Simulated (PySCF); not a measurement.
Predicted microwave data (PBE0/pcSseg-1 in PySCF (dipole) on a GFN2-xTB geometry, gas phase) for one isomer of C5H14SSi2:

| Property | Result |
| --- | --- |
| Rotational constants | A = 2064, B = 584.4, C = 511.9 MHz |
| Dipole components | \|μa\| = 0.43 D, \|μb\| = 0.45 D, \|μc\| = 1.83 D |
| Inertial defect | -122.39 u·Å² |
| κ | -0.91 |

Question: Which candidate fits, each taken in the one conformer that was computed?
A. `[CH3:1][CH2:2][CH2:3]/[CH:4]=[CH:5]\[SiH2:6][S:7][SiH3:8]` with C1–C2–C3–C4 -61°, C2–C3–C4–C5 -94°, C4–C5–Si6–S7 -65°, C5–Si6–S7–Si8 -56°
B. `[CH3:1][S:2][C@H:3]([SiH3:4])[SiH2:5][CH:6]1[CH2:7][CH2:8]1` with C1–S2–C3–Si4 -85°, S2–C3–Si5–C6 179°, C3–Si5–C6–C7 176°
C. `[CH3:1][CH2:2][Si:3]1([CH2:4][SiH3:5])[CH2:6][S:7][CH2:8]1` with C1–C2–Si3–C4 50°, C2–Si3–C4–Si5 58°

Answer: B. It is CS[C@H]([SiH3])[SiH2]C1CC1, a near-prolate asymmetric top, point group C1. The candidates at the same level (rigid rotor, commonest isotopes):

| SMILES | A (MHz) | B (MHz) | C (MHz) | μa (D) | μb (D) | μc (D) | Δ (u·Å²) | point group | rotor |
| --- | --- | --- | --- | --- | --- | --- | --- | --- | --- |
| CC[Si]1(C[SiH3])CSC1 | 1516 | 775.8 | 600.4 | 2.34 | 1.15 | 0.34 | -143.02 | C1 | asymmetric top |
| CCC/C=C\[SiH2]S[SiH3] | 2265 | 510.0 | 499.7 | 1.32 | 1.13 | 1.24 | -202.71 | C1 | near-prolate asymmetric top |
| CS[C@H]([SiH3])[SiH2]C1CC1 | 2064 | 584.4 | 511.9 | 0.43 | 0.45 | 1.83 | -122.39 | C1 | near-prolate asymmetric top |

`CC[Si]1(C[SiH3])CSC1` has B 33 % too high; `CCC/C=C\[SiH2]S[SiH3]` has B 13 % too low. No structure here is proved a minimum.

Cost: 3 timed runs behind this (PBE0/pcSseg-1 NMR shielding; inputs of 22 atoms) took 47 s to 1.9 min of wall time each, on one thread of Arm Neoverse N1 or Arm Neoverse V1. The hosts were shared with other jobs.
